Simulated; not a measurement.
All-electron atom: the chlorine ion Cl3+ in [Ne] 3s2 4s2 (not the ground configuration). All-electron calculation, non-relativistic Kohn-Sham, B86b exchange with PBE correlation, spin-unpolarised, spherical densities, point nucleus. Program: a radial shooting solver on a logarithmic mesh with Libxc functionals.

Local quantities along the radius. ELF = 1/(1 + alpha^2) is the electron localisation function; alpha = (tau - tau_W)/tau_unif compares the Pauli kinetic energy density with that of the uniform gas; 4 pi r^2 rho is in e/bohr; s = |grad rho|/(2 (3 pi^2)^(1/3) rho^(4/3)) is the reduced gradient.

r (bohr),ELF,alpha,4 pi r^2 rho,s
0.004936,1.000,0.01074,0.8403,0.3930
0.006377,1.000,0.01148,1.335,0.3994
0.008237,1.000,0.01250,2.091,0.4077
0.01064,1.000,0.01397,3.215,0.4187
0.01374,1.000,0.01614,4.828,0.4333
0.01775,1.000,0.01945,7.031,0.4527
0.02293,0.999,0.02479,9.844,0.4788
0.02963,0.999,0.03396,13.10,0.5142
0.03827,0.997,0.05104,16.36,0.5625
0.04943,0.993,0.08624,18.83,0.6284
0.06386,0.973,0.1676,19.62,0.7156
0.08249,0.876,0.3762,18.29,0.8158
0.1066,0.551,0.9022,15.50,0.8705
0.1376,0.253,1.721,13.23,0.7275
0.1792,0.272,1.636,13.59,0.4013
0.2315,0.569,0.8701,16.56,0.2856
0.2991,0.808,0.4871,19.11,0.3772
0.3863,0.869,0.3875,17.73,0.5617
0.499,0.805,0.4926,12.22,0.8403
0.6446,0.396,1.236,6.241,1.181
0.8327,0.106,2.911,3.180,1.034
1.076,0.387,1.258,2.493,0.7076
1.389,0.561,0.8855,1.804,1.142
1.795,0.033,5.449,0.9319,1.333
2.318,0.102,2.965,0.8717,0.2581
2.995,0.932,0.2708,0.9754,0.7416
3.869,0.999,0.03643,0.5103,1.885
4.997,1.000,0.007677,0.1064,4.653
6.455,1.000,0.002130,0.007804,14.79
8.338,1.000,0.0007267,0.0001597,68.44

On this mesh the ELF has minima near r = 0.16, 0.83, 2.0 bohr, which separate the shells, and maxima near 0.39 (0.87), 1.2 (0.66).

Self-consistent cycle (total energy in hartree, residual of the potential): 1: -454.279423, 4e+00; 2: -454.893974, 2e+00; 3: -455.267743, 1e-01; 4: -455.268374, 5e-02; 5: -455.268600, 1e-02; 6: -455.268605, 1e-04; 7: -455.268605, 8e-05; 8: -455.268605, 5e-06; 9: -455.268605, 2e-07; 10: -455.268605, 1e-07; 11: -455.268605, 1e-07; 12: -455.268605, 2e-09.

The run behind this needed 0.08 s on one thread (processor not recorded).
